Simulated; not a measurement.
Species: Hg IV. Configuration: [Xe] 4f14 5d9 (the NIST ground configuration).

All-electron calculation, Dirac Kohn-Sham, PBE, spin-unpolarised, spherical densities, finite nucleus; open shells fill j = l - 1/2 first; Fermi nuclear charge, rms radius 5.4648 fm. Program: a radial shooting solver on a logarithmic mesh with Libxc functionals.

Energy parts (eV):
part                       energy
total                  -534839.65
kinetic                 616571.78
electron-nucleus      -1346344.42
Hartree                 205072.21
exchange-correlation    -10139.22

Orbitals (lengths in bohr, moments of r in powers of bohr):
orbital  occ.  eigenvalue (eV)      <r>   <1/r>
1s1/2       2        -83030.54  0.01659   97.50
2s1/2       2        -14732.84  0.06926   24.02
2p1/2       2        -14141.29  0.05692   23.98
2p3/2       4        -12193.71  0.06560   19.41
3s1/2       2        -3521.977   0.1801   8.814
3p1/2       2        -3254.468   0.1704   8.729
3p3/2       4        -2823.083   0.1863   7.537
3d3/2       4        -2378.537   0.1621   7.435
3d5/2       6        -2286.096   0.1670   7.166
4s1/2       2        -801.0573   0.3991   3.734
4p1/2       2        -686.1562   0.4011   3.625
4p3/2       4        -581.9930   0.4353   3.212
4d3/2       4        -393.8085   0.4424   3.011
4d5/2       6        -374.3850   0.4536   2.916
5s1/2       2        -151.8884   0.9011   1.525
4f5/2       6        -132.2462   0.4790   2.554
4f7/2       8        -128.0513   0.4858   2.517
5p1/2       2        -113.8756   0.9686   1.401
5p3/2       4         -95.4565    1.062   1.251
5d3/2       4         -43.6422    1.361  0.9601
5d5/2       5         -41.5743    1.406  0.9264

The highest occupied level is 5d5/2 at -41.574 eV. The electron density at the nucleus is 2.324e+06 e/bohr^3. Summed over all electrons, <r^2> = 37.57 bohr^2, which gives a Langevin (diamagnetic) susceptibility term of -29.8 x 10^-6 cm^3/mol.

The calculation behind this took 0.17 s of wall time on one thread (processor not recorded).
